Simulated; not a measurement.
Stretch profile

CH₂ClNSi (SMILES N#C[SiH2]Cl), singlet, at its PBE0-D4/def2-TZVP minimum:

```
atom    x (Å)    y (Å)    z (Å)
  N1   0.7184  -2.1817   0.8714
  C2   0.4115  -1.1475   0.4684
 Si3  -0.0524   0.5213  -0.1672
 Cl4  -1.8908   0.3884  -1.0283
  H5   0.9519   0.9125  -1.1739
  H6  -0.0967   1.4430   0.9832
```

The bond length Si3–H5 (1.475 Å at the minimum) is set to the values below, with the rest relaxed at PBE0-D4/def2-TZVP at each step. Each method's energies count from its own value at the PBE0-D4 minimum structure. Program: an electronic-structure code. Basis: def2-TZVPP. Cores are frozen in the correlated methods.

CCSD(T) energies along the scan:
| bond length (Å) | CCSD(T) (kJ/mol) |
| --- | --- |
| 1.268 | 50.5 |
| 1.312 | 28.6 |
| 1.375 | 9.2 |
| 1.450 | 0.3 |
| 1.532 | 3.4 |
| 1.621 | 17.3 |
| 1.715 | 39.8 |
| 1.814 | 68.7 |
| 1.917 | 101.6 |
They count from the CCSD(T) energy at the PBE0-D4 minimum.

Minimum and curvature along this coordinate at CCSD(T): A fifth-order fit through the nearest points gives 1.468 Å, with a curvature of about 19 eV/Å².

Largest difference from the CCSD(T) curve over the scan: PBE-D4 15.3; HF 14.4; MP2 6.5 kJ/mol. Each curve counts from its own value at the minimum.

T1 diagnostic: at most 0.013.

For scale, one of the runs: CCSD(T)/def2-TZVPP, 174 basis functions, launched by `dft run in.yaml --threads 2 --pin off --events-out ev --progress --plain --max-ram 4352MiB`. The run took 34 s on 2 CPU threads of an Arm Neoverse V2 (shared host), with 1.4 GiB of host memory at its peak.
